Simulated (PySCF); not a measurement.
Work out the structure from these simulated measurements.

Formula: C2H9InS.

| Quantity | Value |
| --- | --- |
| UV, first state | lowest singlet excitation: 6.08 eV (204 nm, f = 0.001) [TDDFT CAM-B3LYP/def2-SVPD] |
| Rotational structure | rotational constants A, B, C: 5.404, 1.306, 1.172 GHz [PBE0-D3(BJ)/def2-SVP] |
| Polarisability | 91.4 au [CAM-B3LYP/def2-SVPD] |
| 13C NMR | chemical shifts (computed TMS as zero) by class: 25.6 (2 C) ppm [GIAO KT2/pcSseg-1 (def2-TZVP on In)] |
| 1H NMR | chemical shifts (computed TMS as zero) by class: 5.20 (3 H), 2.14 (6 H) ppm [GIAO KT2/pcSseg-1 (def2-TZVP on In)] |
| Dipole | 4.03 D [CAM-B3LYP/def2-SVPD] |

Gas-phase values; electronic properties from PySCF, density fitting. Levels stand in brackets. Geometry: PBE0-D3(BJ)/def2-SVP; no solvent, vibrations or thermal averaging. Atoms past krypton carry effective core potentials; spin–orbit coupling is left out. NMR values are class means; diastereotopic atoms form classes of their own.

Question: Give a SMILES that accounts for the data.

Answer: 2 carbons fall into 1 class: carbon bonded to S and 3 H (25.6 ppm, 2 C). Hydrogen classes from least to most shielded: 3 H on an indium bonded to S and 3 H (5.20 ppm), 6 H on 2 like atoms (carbon bonded to S and 3 H) (2.14 ppm). By its constants the optimised geometry is an asymmetric top. Structure: In(SMe2)H3 (`[H][In]([H])([H])<-[S](C)C`). The assignments are read from this structure; whether some other isomer fits the data as well wasn't checked. NMR values of atoms bound to In lack the spin–orbit term that these neighbours bring.

Wall time of the runs with 13 atoms in the input: KT2/pcSseg-1 In:def2-TZVP NMR shielding, 19 s; PBE0-D3(BJ)/def2-SVP geometry optimisation, 41 s; TDDFT CAM-B3LYP/def2-SVPD, 2.6 min. They ran on one thread of Arm Neoverse V2. Each time covers all that its run computed. The hosts were shared with other jobs, which can slow a run.
